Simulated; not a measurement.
A structure relaxed at r2SCAN-D4/def2-SVP, charge 0, singlet:

| atom | x (Å) | y (Å) | z (Å) |
| --- | --- | --- | --- |
| Co1 | -0.041 | -0.005 | 0.179 |
| S2 | -0.658 | -0.665 | -1.967 |
| H3 | 0.360 | -0.084 | -2.644 |
| C4 | 0.613 | 0.602 | 1.694 |
| O5 | 1.042 | 0.999 | 2.680 |
| C6 | -1.486 | -0.866 | 0.841 |
| O7 | -2.403 | -1.414 | 1.252 |
| C8 | -0.391 | 1.618 | -0.497 |
| O9 | -0.632 | 2.646 | -0.946 |
| C10 | 1.358 | -1.069 | -0.175 |
| O11 | 2.238 | -1.763 | -0.418 |

Question: Give its formula and point group.

Answer: C₄HCoO₄S. Point group Cs (tolerance 0.1 Å).

Question: Summarise the bond lengths by kind (pairs closer than 1.2 times the sum of covalent radii, bridged metal pairs left out).

Answer: 4 × C–Co 1.76 to 1.81 Å; 4 × C–O 1.14 to 1.15 Å; 1 × Co–S 2.33 Å; 1 × H–S 1.35 Å. The metal has 5 neighbours: S 2.33 Å, C 1.76 Å, C 1.81 Å, C 1.79 Å, C 1.79 Å.

The relaxation made no stability test and no search for a lower SCF solution.

The r2SCAN-D4/def2-SVP relaxation behind this (11 atoms in its input) needed 92 s (wall time) on 4 threads of Arm Neoverse V1. Launch command: `dft run in.yaml --threads 4 --pin off --events-out ev --progress --plain --max-ram 4787MiB`. The host was shared, so the time is rough. The program was a development build.
